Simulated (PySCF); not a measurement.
Precursor series Zn CH3-N(CH3)2. Gas-phase values, no solvent. One relaxed conformer stands for each flexible species; it need not be the lowest.

The LUMO from two functionals at the same geometries (BP86-D3(BJ)/def2-SVP), both in PySCF: PBE-D3(BJ)/def2-TZVP and B3LYP-D3(BJ)/def2-TZVP. B3LYP has the VWN-RPA correlation part, as in Gaussian. 

```
species                                              PBE-D3(BJ)/def2-TZVP (eV)  B3LYP-D3(BJ)/def2-TZVP (eV)
---------------------------------------------------  -------------------------  ---------------------------
0 of 2 CH3 replaced by N(CH3)2 ([Zn(CH3)2])                              -0.54                        -0.10
1 of 2 CH3 replaced by N(CH3)2 ([Zn(CH3)(N(CH3)2)])                      -0.77                        -0.29
2 of 2 CH3 replaced by N(CH3)2                                           -1.11                        -0.55
```

Over these rows, drawn at random from the members with no instability flagged (it was tested for open shells, ions and some series alone), PBE minus B3LYP-D3(BJ): mean -0.49 eV, from -0.56 eV to -0.44 eV.
